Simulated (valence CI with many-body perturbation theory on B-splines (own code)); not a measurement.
**Forbidden lines of Rg⁴⁰⁺**

Computed by relativistic CI+MBPT: three valence electrons over a frozen Dirac-Fock core [Xe] 4f14, a basis of 9 s, 9 p, 10 d, 8 f, 5 g, 3 h, 1 i functions for each j, with the one-electron correlation potential Σ1, the two-electron term Σ2, the three-electron term Σ3, Breit, model QED; selected CI, second order for the rest (own B-spline code, finite nucleus).

The last digits are not significant, and no measured levels were compared; by estimate large intervals hold to a few tenths of a per cent, small ones and those within an open d or f shell to about a per cent. Only levels of the ground parity were solved; by the run's estimate the other parity begins above the list, which can be wrong where configurations are misplaced. The start configuration was taken from a lighter ion of the sequence.

Lines 1 to 50 of 51 in falling wavelength, among levels below 1019100 cm⁻¹, chosen from the decays that carry over 1 % of a level's rate. Wavelengths and rates use the calculated energies. Electric multipoles are in the length gauge, E1 and E2 with the static RPA response of the core. S is in atomic units (e²a₀⁴ for E2 and M2, e²a₀⁶ for E3), for M1 in squared Bohr magnetons. Weak lines are less certain than strong ones. Lines between different terms over intervals too small for the method are left out, as are lines whose strength nearly cancels. The highest levels of a list are the least certain.

Levels are named by their leading jj configuration (3d3/2^4 stands for four electrons in 3d with j = 3/2), which in mixed levels can hold well under half, so a name can repeat and another be missing. Letters in brackets count levels of one name in rising energy.

| λ vac (Å) | Upper | Lower | Type | A (s⁻¹) | S (a.u.) |
| --- | --- | --- | --- | --- | --- |
| 3615 | (5d3/2^2 5d5/2) J=9/2 | (5d3/2^2 5d5/2) J=5/2 [a] | E2 | 1.09e-04 | 5.98e-04 |
| 3543 | (5d3/2^2 5d5/2) J=7/2 | (5d3/2^2 5d5/2) J=5/2 [a] | M1 | 2.25e+02 | 2.97e+00 |
| 1328 | (5d3/2^2 5d5/2) J=5/2 [b] | (5d3/2^2 5d5/2) J=3/2 | M1 | 8.21e+02 | 4.27e-01 |
| 407.2 | (5d3/2 5d5/2^2) J=3/2 [a] | (5d3/2^2 5d5/2) J=5/2 [b] | M1 | 2.81e+04 | 2.81e-01 |
| 407.1 | (5d5/2^3) J=3/2 | (5d3/2 5d5/2^2) J=3/2 [b] | M1 | 3.27e+04 | 3.27e-01 |
| 393.6 | (5d3/2 5d5/2^2) J=5/2 [a] | (5d3/2^2 5d5/2) J=5/2 [b] | M1 | 1.39e+05 | 1.89e+00 |
| 368.3 | (5d5/2^3) J=5/2 | (5d3/2 5d5/2^2) J=3/2 [b] | M1 | 7.48e+04 | 8.31e-01 |
| 356.6 | (5d3/2 5d5/2^2) J=7/2 [b] | (5d3/2^2 5d5/2) J=5/2 [b] | M1 | 4.48e+04 | 6.03e-01 |
| 356.2 | (5d3/2 5d5/2^2) J=5/2 [b] | (5d3/2^2 5d5/2) J=5/2 [b] | M1 | 1.57e+05 | 1.58e+00 |
| 354.4 | (5d3/2 5d5/2^2) J=7/2 [a] | (5d3/2^2 5d5/2) J=7/2 | M1 | 1.68e+05 | 2.22e+00 |
| 349.8 | (5d5/2^3) J=9/2 | (5d3/2 5d5/2^2) J=11/2 | M1 | 3.71e+04 | 5.89e-01 |
| 347.7 | (5d3/2^2 5d5/2) J=5/2 [a] | (5d3/2^3) J=3/2 | M1 | 5.20e+05 | 4.86e+00 |
| 337.3 | (5d3/2 5d5/2^2) J=9/2 | (5d3/2^2 5d5/2) J=7/2 | M1 | 1.90e+05 | 2.71e+00 |
| 336.7 | (5d5/2^3) J=3/2 | (5d3/2 5d5/2^2) J=5/2 [b] | M1 | 3.90e+04 | 2.21e-01 |
| 336.6 | (5d3/2 5d5/2^2) J=9/2 | (5d3/2^2 5d5/2) J=9/2 | M1 | 3.32e+05 | 4.70e+00 |
| 332.3 | (5d3/2^2 5d5/2) J=3/2 | (5d3/2^3) J=3/2 | M1 | 4.02e+05 | 2.19e+00 |
| 326.3 | (5d3/2 5d5/2^2) J=3/2 [a] | (5d3/2^2 5d5/2) J=1/2 | M1 | 1.03e+05 | 5.31e-01 |
| 322.3 | (5d5/2^3) J=9/2 | (5d3/2 5d5/2^2) J=9/2 | M1 | 3.97e+05 | 4.93e+00 |
| 322.2 | (5d3/2 5d5/2^2) J=7/2 [a] | (5d3/2^2 5d5/2) J=5/2 [a] | M1 | 7.16e+05 | 7.10e+00 |
| 318.3 | (5d3/2 5d5/2^2) J=1/2 | (5d3/2^2 5d5/2) J=1/2 | M1 | 6.14e+05 | 1.47e+00 |
| 318.0 | (5d3/2 5d5/2^2) J=5/2 [a] | (5d3/2^2 5d5/2) J=7/2 | M1 | 1.84e+04 | 1.32e-01 |
| 317.1 | (5d3/2^2 5d5/2) J=1/2 | (5d3/2^3) J=3/2 | M1 | 1.49e+05 | 3.52e-01 |
| 317.1 | (5d3/2^2 5d5/2) J=1/2 | (5d3/2^3) J=3/2 | E2 | 3.97e+03 | 2.27e-02 |
| 316.6 | (5d3/2^2 5d5/2) J=7/2 | (5d3/2^3) J=3/2 | E2 | 1.50e+03 | 3.41e-02 |
| 311.6 | (5d3/2 5d5/2^2) J=3/2 [a] | (5d3/2^2 5d5/2) J=3/2 | M1 | 5.89e+05 | 2.64e+00 |
| 311.1 | (5d3/2 5d5/2^2) J=11/2 | (5d3/2^2 5d5/2) J=9/2 | M1 | 2.00e+05 | 2.68e+00 |
| 309.7 | (5d5/2^3) J=5/2 | (5d3/2 5d5/2^2) J=5/2 [b] | M1 | 1.67e+05 | 1.10e+00 |
| 309.4 | (5d5/2^3) J=5/2 | (5d3/2 5d5/2^2) J=7/2 [b] | M1 | 1.08e+05 | 7.09e-01 |
| 309.0 | (5d5/2^3) J=3/2 | (5d3/2 5d5/2^2) J=5/2 [a] | M1 | 3.26e+05 | 1.43e+00 |
| 308.3 | (5d5/2^3) J=3/2 | (5d3/2 5d5/2^2) J=1/2 | M1 | 2.55e+05 | 1.11e+00 |
| 308.1 | (5d5/2^3) J=9/2 | (5d3/2 5d5/2^2) J=7/2 [a] | M1 | 5.59e+05 | 6.06e+00 |
| 304.3 | (5d3/2 5d5/2^2) J=1/2 | (5d3/2^2 5d5/2) J=3/2 | M1 | 4.06e+04 | 8.47e-02 |
| 303.6 | (5d3/2 5d5/2^2) J=5/2 [a] | (5d3/2^2 5d5/2) J=3/2 | M1 | 3.48e+05 | 2.16e+00 |
| 301.1 | (5d3/2 5d5/2^2) J=3/2 [b] | (5d3/2^2 5d5/2) J=5/2 [b] | M1 | 3.07e+05 | 1.24e+00 |
| 301.1 | (5d5/2^3) J=3/2 | (5d3/2 5d5/2^2) J=3/2 [a] | M1 | 3.82e+05 | 1.55e+00 |
| 299.2 | (5d3/2 5d5/2^2) J=3/2 [a] | (5d3/2^2 5d5/2) J=5/2 [a] | M1 | 2.49e+05 | 9.87e-01 |
| 293.4 | (5d3/2 5d5/2^2) J=7/2 [b] | (5d3/2^2 5d5/2) J=7/2 | M1 | 1.10e+05 | 8.21e-01 |
| 293.1 | (5d3/2 5d5/2^2) J=5/2 [b] | (5d3/2^2 5d5/2) J=7/2 | M1 | 1.50e+05 | 8.41e-01 |
| 292.9 | (5d3/2 5d5/2^2) J=7/2 [b] | (5d3/2^2 5d5/2) J=9/2 | M1 | 8.29e+04 | 6.18e-01 |
| 291.8 | (5d3/2 5d5/2^2) J=5/2 [a] | (5d3/2^2 5d5/2) J=5/2 [a] | M1 | 5.64e+04 | 3.12e-01 |
| 286.1 | (5d5/2^3) J=5/2 | (5d3/2 5d5/2^2) J=5/2 [a] | M1 | 3.05e+05 | 1.59e+00 |
| 279.3 | (5d5/2^3) J=5/2 | (5d3/2 5d5/2^2) J=3/2 [a] | M1 | 3.33e+05 | 1.61e+00 |
| 271.0 | (5d3/2 5d5/2^2) J=7/2 [b] | (5d3/2^2 5d5/2) J=5/2 [a] | M1 | 1.38e+04 | 8.15e-02 |
| 270.7 | (5d3/2 5d5/2^2) J=5/2 [b] | (5d3/2^2 5d5/2) J=5/2 [a] | M1 | 1.35e+04 | 5.95e-02 |
| 265.8 | (5d3/2^2 5d5/2) J=5/2 [b] | (5d3/2^3) J=3/2 | M1 | 3.59e+04 | 1.50e-01 |
| 265.8 | (5d3/2^2 5d5/2) J=5/2 [b] | (5d3/2^3) J=3/2 | E2 | 1.90e+03 | 1.35e-02 |
| 261.9 | (5d5/2^3) J=5/2 | (5d3/2 5d5/2^2) J=7/2 [a] | M1 | 1.73e+05 | 6.91e-01 |
| 254.8 | (5d3/2 5d5/2^2) J=3/2 [b] | (5d3/2^2 5d5/2) J=7/2 | E2 | 5.09e+03 | 1.95e-02 |
| 254.5 | (5d3/2 5d5/2^2) J=3/2 [b] | (5d3/2^2 5d5/2) J=1/2 | M1 | 6.67e+03 | 1.63e-02 |
| 245.5 | (5d3/2 5d5/2^2) J=3/2 [b] | (5d3/2^2 5d5/2) J=3/2 | M1 | 4.21e+04 | 9.23e-02 |

Run time: the run behind this needed 79 s (wall time) on one thread of Arm Neoverse V1. The host was shared, so the time is rough.
